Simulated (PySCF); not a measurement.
# Correlation energy of Cf²⁺ (californium, charge +2)

[Rn] 5f9 7p1, one real determinant (an excited configuration). Calculation: PySCF 2.14, in cc-pVDZ-X2C (9s8p6d4f1g, 100 functions); the spin-free X2C one-electron Hamiltonian (Gaussian nucleus). Frozen: [Kr] 4d10 4f14; 36 electrons correlated.

MP2 pair energies summed by pair of shells (mhartree):

```tsv
pair	energy	share (%)
5f-6p	-212.24	21.5
5f-5f	-174.79	17.7
5d-5f	-166.78	16.9
6p-6p	-97.86	9.9
5d-5d	-78.31	7.9
5d-6p	-76.06	7.7
5f-6s	-34.83	3.5
5p-5d	-26.48	2.7
5d-6s	-23.38	2.4
6s-6p	-23.33	2.4
5p-5f	-17.29	1.8
6p-7p	-13.16	1.3
5f-7p	-8.13	0.8
5p-5p	-6.49	0.7
5p-6p	-6.37	0.6
5s-5d	-4.11	0.4
6s-6s	-3.91	0.4
5p-6s	-3.54	0.4
5s-5f	-2.61	0.3
5s-5p	-2.42	0.2
5d-7p	-1.59	0.2
5s-6p	-0.54	0.1
6s-7p	-0.50	0.1
5s-5s	-0.44	0.0
5s-6s	-0.18	0.0
5p-7p	-0.10	0.0
5s-7p	-0.01	0.0
```

Total MP2 correlation energy: -985.45 mhartree.

Same-spin part -393.39 and opposite-spin part -592.06 mhartree; SCS-MP2 scales them by 1/3 and 6/5 to -841.60 mhartree.

The reference is one real determinant that mixes LS terms of this configuration.

This basis was not built for core-valence correlation, so the inner-shell part is incomplete.
